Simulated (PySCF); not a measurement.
A species of formula C7H15GaO has this rotational fingerprint, computed with PySCF 2.14.0, PBE0-D3(BJ)/def2-SVP geometry optimisation, gas phase:

* Rotational constants: A = 1070, B = 896.3, C = 858.5 MHz
* Dipole components: |μa| = 0.08 D, |μb| = 0.44 D, |μc| = 1.05 D
* Inertial defect: -447.73 u·Å²
* κ: -0.64

Question: Which structure is it? (One computed conformer of each.)
A. Ga(CO)Et3 (`C[CH2][Ga](<-[C-]#[O+])([CH2]C)[CH2]C`)
B. `[CH2:1]=[CH:2][CH2:3][C@H:4]1[CH2:5][CH2:6][O+:7]([GaH3-:8])[CH2:9]1` with C1–C2–C3–C4 117°, C2–C3–C4–C5 -59°, C3–C4–C5–C6 134°, C4–C5–C6–O7 -30°, C5–C6–O7–Ga8 -114°, C6–O7–C9–C4 -33°
C. `[CH2:1]1[CH2:2][CH2:3][O+:4]([GaH2-:5][CH:6]2[CH2:7][CH2:8]2)[CH2:9]1` with C3–O4–Ga5–C6 43°, O4–Ga5–C6–C7 54°, C9–C1–C2–C3 -12°, C1–C2–C3–O4 32°, C2–C3–O4–Ga5 90°, Ga5–C6–C7–C8 108°

Answer: A. It is C[CH2][Ga](<-[C-]#[O+])([CH2]C)[CH2]C, an asymmetric top, point group C1. The candidates at the same level (rigid rotor, commonest isotopes):

| SMILES | A (MHz) | B (MHz) | C (MHz) | μa (D) | μb (D) | μc (D) | Δ (u·Å²) | point group | rotor |
| --- | --- | --- | --- | --- | --- | --- | --- | --- | --- |
| C1CC[O+]([GaH2-][CH]2CC2)C1 | 2244 | 724.2 | 626.8 | 3.70 | 2.27 | 0.07 | -116.81 | C1 | asymmetric top |
| C[CH2][Ga](<-[C-]#[O+])([CH2]C)[CH2]C | 1070 | 896.3 | 858.5 | 0.08 | 0.44 | 1.05 | -447.73 | C1 | asymmetric top |
| C=CC[C@H]1CC[O+]([GaH3-])C1 | 1518 | 743.2 | 596.3 | 4.13 | 2.68 | 0.06 | -165.46 | C1 | asymmetric top |

`C1CC[O+]([GaH2-][CH]2CC2)C1` has A 110 % too high; `C=CC[C@H]1CC[O+]([GaH3-])C1` has A 42 % too high. No structure here is proved a minimum.

Cost: 3 timed runs behind this (PBE0-D3(BJ)/def2-SVP geometry optimisation; inputs of 24 atoms) needed 2.8 to 10 min of wall time each, on 1 to 2 threads of various Arm Neoverse and Intel Xeon processors. The hosts were shared, so the times are rough.
